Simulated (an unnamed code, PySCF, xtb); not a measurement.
Reaction R1 + R2 → P1, each structure at its B3LYP-D3(BJ)/def2-TZVP stationary point, reached from a drawn start (curvature not checked).
R1, SiF4 (SMILES F[Si](F)(F)F) (charge 0, multiplicity 1):
```xyz
5

F      1.537    -0.162     0.264
Si     0.000     0.000     0.000
F     -0.310     1.488    -0.383
F     -0.796    -0.383     1.295
F     -0.430    -0.943    -1.176
```
R2: H2O (SMILES O), charge 0, multiplicity 1.
P1, F4H2OSi (SMILES F[Si](F)(F)F.O) (charge 0, multiplicity 1):
```xyz
8

F      2.618    -0.217     0.564
Si     1.097    -0.144     0.157
F      0.773     1.378    -0.068
F      0.288    -0.744     1.364
F      0.933    -0.989    -1.150
O     -1.647     0.041    -0.501
H     -1.888     0.968    -0.600
H     -2.174    -0.292     0.233
```

```tsv
level	reaction energy (kcal/mol)	minus MP2/CBS(aug-cc-pV(T+d)Z, aug-cc-pV(Q+d)Z) + ΔCCSD(T)/aug-cc-pV(T+d)Z
GFN2-xTB	-5.66	-1.62
HF/aug-cc-pV(D+d)Z	-2.59	1.45
HF/aug-cc-pV(T+d)Z	-1.94	2.11
BLYP-D3(BJ)/def2-TZVPPD	-3.21	0.83
B3LYP-D4/def2-TZVPPD	-3.98	0.06
PBE0-D3(BJ)/def2-TZVPPD	-3.88	0.17
PBE0-D4/def2-TZVPPD	-3.98	0.07
BHLYP/def2-TZVPPD	-3.17	0.87
BHLYP-D4/def2-TZVPPD	-4.57	-0.52
M06-2X/def2-TZVPPD	-5.22	-1.17
wB97X-V/def2-TZVPPD	-4.19	-0.15
B2PLYP/def2-TZVPPD	-2.91	1.13
B2PLYP-D3(BJ)/def2-TZVPPD	-3.74	0.30
B2PLYP-D4/def2-TZVPPD	-3.77	0.28
MP2/aug-cc-pV(D+d)Z	-4.43	-0.39
MP2/aug-cc-pV(T+d)Z	-4.08	-0.04
MP2/aug-cc-pV(Q+d)Z	-3.65	0.40
SCS-MP2/aug-cc-pV(T+d)Z	-3.58	0.46
CCSD/aug-cc-pV(T+d)Z	-4.14	-0.10
MP2/CBS(aug-cc-pV(T+d)Z, aug-cc-pV(Q+d)Z) + ΔCCSD(T)/aug-cc-pV(T+d)Z	-4.05	0.00
```

 The comparison column counts from a level with limits of its own.

P less R. No zero-point or thermal terms. One arrangement of each flexible species, with no search for the lowest. No counterpoise correction.

Frozen-core correlation throughout. CBS: X⁻³ extrapolation of the correlation energy, Hartree–Fock from the larger set.

Programs: unnamed code (Gaussian basis) for Hartree–Fock, density functionals and correlated methods; PySCF for M06-2X and the D3/D4 terms; xtb for the GFN methods. No computed number here is a measurement.

The unnamed code is a program for electronic structure.
